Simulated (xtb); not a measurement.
CBrF₂, doublet, from a rough starting geometry.

Here is a job for xtb.
```
$ xtb mol.xyz --gfn 2 --uhf 1 --opt vtight --json

# file mol.xyz
4

F     -0.85291712    -1.01200571    -0.09026018
C     -0.16977827     0.03419750     0.27175383
F     -0.78284686     1.08239365    -0.18611721
Br     1.74028158    -0.03665644    -0.06628512
```

Q: What does this run give for the total energy at the end of the optimisation, dipole moment?

A: 
```yaml
total_energy_at_the_end_of_the_optimisation: -15.6022 Eh
dipole_moment: 0.55 D
```
